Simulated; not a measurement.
All-electron atom: Cm75+ in [Ar] 3d3. Method: Dirac Kohn-Sham, relativistic LDA (MacDonald-Vosko exchange, VWN5 correlation), spin-unpolarised, spherical densities, finite nucleus; open shells fill j = l - 1/2 first; Fermi nuclear charge, rms radius 5.8153 fm; computed with a radial shooting solver on a logarithmic mesh with Libxc functionals.

Normalised radial functions P(r) = r R(r) (large component), r in bohr:

r	2s1/2	3p3/2	3d5/2
0.001535	1.6539	0.0317	0.0003
0.001905	1.8455	0.0467	0.0005
0.002346	2.0275	0.0674	0.0009
0.002911	2.2017	0.0983	0.0016
0.003613	2.3428	0.1424	0.0030
0.004485	2.4262	0.2044	0.0055
0.005566	2.4200	0.2905	0.0100
0.006908	2.2862	0.4074	0.0180
0.008573	1.9834	0.5618	0.0322
0.01064	1.4732	0.7587	0.0568
0.01321	0.7322	0.9973	0.0986
0.01639	-0.2322	1.2661	0.1681
0.02034	-1.3623	1.5354	0.2803
0.02525	-2.5354	1.7501	0.4546
0.03108	-3.5324	1.8272	0.7013
0.03858	-4.2187	1.6721	1.0564
0.04788	-4.3698	1.1824	1.5130
0.05942	-3.9273	0.3234	2.0365
0.07375	-3.0204	-0.8120	2.5405
0.09153	-1.9404	-1.9659	2.8874
0.1136	-1.0066	-2.7697	2.9274
0.141	-0.4034	-2.9203	2.5794
0.175	-0.1180	-2.3939	1.9120
0.2172	-0.0234	-1.5059	1.1442
0.2695	-0.0029	-0.6995	0.5249
0.3345	-0.0002	-0.2264	0.1731
0.4151	0.0000	-0.0473	0.0379

2s1/2: eigenvalue -30288 eV, 1 radial node at r = 0.0156 bohr, <r> = 0.0529 bohr, 90 % of the charge inside 0.0838 bohr. 3p3/2: eigenvalue -10126.9 eV, 1 radial node at r = 0.0634 bohr, <r> = 0.140 bohr, 90 % of the charge inside 0.208 bohr. 3d5/2 (empty): eigenvalue -9465.6 eV, 0 radial nodes, <r> = 0.124 bohr, 90 % of the charge inside 0.189 bohr.

Run time: the run behind this took 0.07 s (wall time) on one thread (processor not recorded).
